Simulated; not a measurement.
Vertical ionisation energy (eV) of eight silicon and germanium compounds: PBE beside PBE0, computed with an electronic-structure code for isolated molecules in the bases named; differences from unrounded values. The eight are the first of their class met in an unordered collection, after screening for sound electronic states; none was chosen by its value. Functionals give these values as differences of separate SCF runs (ΔSCF), EOM-CCSD as a root; each molecule has one DFT geometry for both levels.

```json
[
 {"molecule": "CH8GeSi, SMILES C[SiH2][GeH3]", "basis": "def2-SVPD", "PBE0": "9.95"},
 {"molecule": "Si(Me)(OH)3 (CH₆O₃Si), SMILES O[Si](O)(C)O", "basis": "def2-SVPD", "PBE0": "10.78"},
 {"molecule": "CH₁₀FNSi₃, SMILES F[Si@H]([SiH2]N)C[SiH3]", "basis": "def2-SVPD", "PBE0": "9.22"},
 {"molecule": "CH₇F₂NSi₂, SMILES N[Si@H](F)C[SiH2]F", "basis": "def2-SVPD", "PBE0": "10.24"},
 {"molecule": "C3H6N2Si, SMILES N#CC/C=N/[SiH3]", "basis": "def2-SVPD", "PBE0": "9.74"},
 {"molecule": "C2H5FO2Si, SMILES [Si@H](C(O)=O)(F)C", "basis": "def2-SVPD", "PBE0": "10.39"},
 {"molecule": "C2H8GeO, SMILES [GeH2]([OH])[CH2]C", "basis": "def2-SVPD", "PBE0": "9.93"},
 {"molecule": "Ge(H)2(vinyl)(NH2) (C2H7GeN), SMILES C=[CH][GeH2][NH2]", "basis": "def2-SVPD", "PBE0": "9.21"}
]
```

Problem. Estimate the PBE values and say how PBE differs from PBE0 over the set. (The exact figures need the calculation; the answer reports its results.)

Solution. 
```
molecule                                                  PBE  difference
------------------------------------------------------  -----  ----------
CH8GeSi, SMILES C[SiH2][GeH3]                            9.77       -0.19
Si(Me)(OH)3 (CH₆O₃Si), SMILES O[Si](O)(C)O              10.20       -0.59
CH₁₀FNSi₃, SMILES F[Si@H]([SiH2]N)C[SiH3]                8.80       -0.42
CH₇F₂NSi₂, SMILES N[Si@H](F)C[SiH2]F                     9.79       -0.45
C3H6N2Si, SMILES N#CC/C=N/[SiH3]                         9.53       -0.22
C2H5FO2Si, SMILES [Si@H](C(O)=O)(F)C                    10.05       -0.34
C2H8GeO, SMILES [GeH2]([OH])[CH2]C                       9.54       -0.38
Ge(H)2(vinyl)(NH2) (C2H7GeN), SMILES C=[CH][GeH2][NH2]   8.97       -0.24
```
PBE lies below PBE0 in 8 and above it in 0 of the eight; the mean signed difference is -0.35 and the largest -0.59 eV.
